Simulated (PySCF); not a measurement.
Highest occupied level (eV) of eight silicon and germanium compounds: PBE beside B3LYP, computed with PySCF for isolated molecules in the bases named; differences from unrounded values. The eight are the first of their class met in an unordered collection, after screening for sound electronic states; none was chosen by its value. Each molecule has one DFT geometry for both levels.

| molecule | basis | B3LYP | PBE | difference |
|---|---|---|---|---|
| ClH7OSi3, SMILES [SiH3]O[SiH2][SiH2]Cl | def2-TZVP | -7.74 | -6.73 | 1.01 |
| C4H7FSi, SMILES C=C/C=C\[SiH2]F | def2-TZVP | -6.94 | -6.19 | 0.76 |
| B(H)(Me)(OSiH3) (CH7BOSi), SMILES CBO[SiH3] | def2-TZVP | -8.02 | -6.77 | 1.25 |
| Si(H)2(OMe)2 (C2H8O2Si), SMILES CO[SiH2]OC | def2-TZVP | -7.88 | -6.58 | 1.30 |
| methyl(prop-2-ynyl)silane (C₄H₈Si), SMILES C#CC[SiH2]C | def2-TZVP | -7.07 | -6.12 | 0.95 |
| C₃H₈FNSi, SMILES FC(=C)C[SiH2]N | def2-TZVP | -6.93 | -5.93 | 1.00 |
| C2H9NSi3, SMILES [SiH3]C#C[SiH2]N[SiH3] | def2-TZVP | -7.44 | -6.36 | 1.08 |
| C4H11NSi, SMILES CNC1([SiH3])CC1 | def2-TZVP | -6.07 | -4.97 | 1.09 |

PBE lies below B3LYP in 0 and above it in 8 of the eight; the mean signed difference is 1.06 and the largest 1.30 eV.
